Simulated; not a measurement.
Og I, 118 electrons, occupied as [Rn] 5f14 6d10 7s2 7p6 (a chosen configuration; the ground configuration is not known). Calculated with a radial shooting solver on a logarithmic mesh with Libxc functionals: scalar-relativistic Kohn-Sham, LDA (Slater exchange, Perdew-Wang correlation), spin-unpolarised, spherical densities, finite nucleus; Fermi nuclear charge, rms radius 6.14 fm (estimated from 0.836 A^(1/3) + 0.57 fm).

Normalised radial functions P(r) = r R(r), r in bohr:

```
   r/bohr * 6s, o 5f (the largest magnitude, 1.43, reaches the edge; | marks zero, & curves that meet)
 0.001096                             o   *
 0.001286                             o   *
 0.001509                             o   *
 0.001757                             o   *
 0.002062                             o   *
 0.002419                             o   *
 0.002839                             o   *
 0.003305                             o   *
 0.003879                             o   *
 0.004552                             o  *
 0.005299                             o  *
 0.006219                             o *
 0.007298                             o*
 0.008564                             &
  0.00997                            *o
   0.0117                           * o
  0.01373                         *   o
  0.01598                        *    o
  0.01876                       *     o
  0.02201                       *     o
  0.02583                       *     o
  0.03007                         *   |o
  0.03529                           * |o
  0.04141                             |*o
  0.04821                             | o *
  0.05657                             |   o  *
  0.06639                             |    o  *
  0.07791                             |      o*
   0.0907                             |    *    o
   0.1064                             *           o
   0.1249                       *     |              o
   0.1454                   *         |               o
   0.1706                  *          |               o
   0.2002                      *      |            o
    0.235                             | *     o
   0.2736                             o         *
    0.321                    o        |              *
   0.3767            o                |             *
   0.4386     o                       |    *
   0.5147  o                   *      |
    0.604  o       *                  |
   0.7088    * o                      |
   0.8251   *       o                 |
   0.9683        *        o           |
    1.136               *      o      |
    1.323                     *   o   |
    1.552                         * o |
    1.822                            &|
    2.138                             &
    2.489                             &
    2.921                             &
    3.427                             &
     3.99                             &
    4.682                             &
    5.495                             &
    6.448                             &
    7.507                             &
    8.809                             &
```

6s: eigenvalue -222.22 eV, 5 radial nodes at r = 0.00877, 0.0399, 0.105, 0.229, 0.471 bohr, <r> = 0.802 bohr, 90 % of the charge inside 1.12 bohr. 5f: eigenvalue -154.98 eV, 1 radial node at r = 0.275 bohr, <r> = 0.611 bohr, 90 % of the charge inside 0.908 bohr.

Cost: the run behind this needed 0.24 s (wall time) on one thread (processor not recorded).
